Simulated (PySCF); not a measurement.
## Unknowns

PySCF calculation with coordinates at the GFN2-xTB level and shielding tensors at PBE0/pcSseg-1 (GIAO); no solvent model, one conformer, one averaged value for each set of equivalent atoms, non-relativistic Hamiltonian.

Chemical shifts δ = σref − σ; ¹H, ¹³C vs TMS, all at this level. Splittings of carbon signals by F and P are missing where no couplings were computed. Where no couplings were computed, multiplicities follow the n + 1 count of equivalent neighbours, and m marks all less simple cases (inequivalent or close neighbours, rings, F or P nearby). Shifts are as computed. Against solution values, carbons near 30 ppm lie about +3 ppm off and those near 130 ppm about +5 ppm. Of 1309 compounds with measured shifts, 239 miss one by over three times the rms of a fit or turn the order of signals round; such compounds aren't used in these exercises.

(1) C₆H₆OSi. ¹H NMR (400 MHz, computed): δ 9.57 (s, 1H), 4.57 (q, 2H), 0.42 (t, 3H). ¹³C{¹H} NMR (computed): δ 181.0, 105.6, 97.0, 89.3, 75.3, -5.1. What is it?

(2) C₃H₉FO₂Si₂. ¹H NMR (300 MHz, computed): δ 6.54 (m, 1H), 5.88 (m, 1H), 5.05 (s, 2H), 3.98 (m, 3H), 3.86 (m, 2H). ¹³C{¹H} NMR (computed): δ 142.6, 132.9, 49.1. Give a structure.

(3) C₃H₉FO₂Si₂. ¹H NMR (400 MHz, computed): δ 5.94 (m, 1H), 5.20 (m, 1H), 5.08 (m, 1H), 4.91 (m, 1H), 4.89 (s, 3H), 2.96 (m, 1H), 2.87 (m, 1H). ¹³C{¹H} NMR (computed): δ 102.7 (CH), 67.2 (CH), 37.3 (CH2). Identify the compound.

Results:

(1) SMILES C(#CC#C[SiH2]C)C=O. The formula gives 5 degrees of unsaturation (no ring in the answer). 6 carbon signals for 6 carbons: no two carbons are equivalent. Carbon types of the structure: 4 × C, 1 × CH, 1 × CH3, leaving 2 H on heteroatoms. δC 181.0: aldehyde carbonyl carbon; the double bond to the heteroatom, with no lone-pair donor beside it, deshields it most. δC 105.6, 97.0, 89.3, 75.3: alkyne carbon. δH 9.57: hydrogen on an aldehyde carbonyl carbon; deshielded by the polar, anisotropic C=O bond. δH 0.42: hydrogen on a methyl carbon bonded to Si; an electropositive neighbour shields it, as in TMS itself.

This is the structure that produced the data.

(2) `F/C=C\O[SiH2]OC[SiH3]`. The formula gives 1 degree of unsaturation (no ring in the answer). 3 carbon signals for 3 carbons: no two carbons are equivalent. Carbon types of the structure: 2 × CH, 1 × CH2, leaving 5 H on heteroatoms. δC 142.6: β carbon of an enol-ether or enamine type C=C. δC 132.9: alkene carbon bearing oxygen; an sp2 carbon of a C=C bond. δH 6.54: hydrogen on a β carbon of an enol-ether or enamine type C=C; olefinic region. δH 5.88: hydrogen on an alkene carbon bearing oxygen; attached to an sp2 carbon and in the plane of the double bond.

The shifts were computed for this structure.

(3) `O1[C@H]([SiH2]F)C[C@H]1O[SiH3]`. Rings plus π bonds: 1 (1 ring in the answer). 3 carbon signals for 3 carbons: no two carbons are equivalent. Carbon types of the structure: 2 × CH, 1 × CH2, leaving 5 H on heteroatoms. δC 102.7: sp3 carbon bearing two oxygens; 2 electronegative neighbours deshield it. δC 67.2: sp3 CH bonded to O and Si; pulled downfield by the heteroatom. δC 37.3: sp3 CH2 in a ring; aliphatic region, no heteroatom directly attached. δH 4.91: hydrogen on an sp3 CH bonded to O and Si; its carbon carries O, an electronegative neighbour.

This is the structure that produced the data.

Time and hardware: 3 timed runs behind this (PBE0/pcSseg-1 NMR shielding; inputs of 14 to 17 atoms) took 24 to 72 s of wall time each, on one thread of Arm Neoverse N1 or Arm Neoverse V1. The hosts were shared with other jobs, which can slow a run.
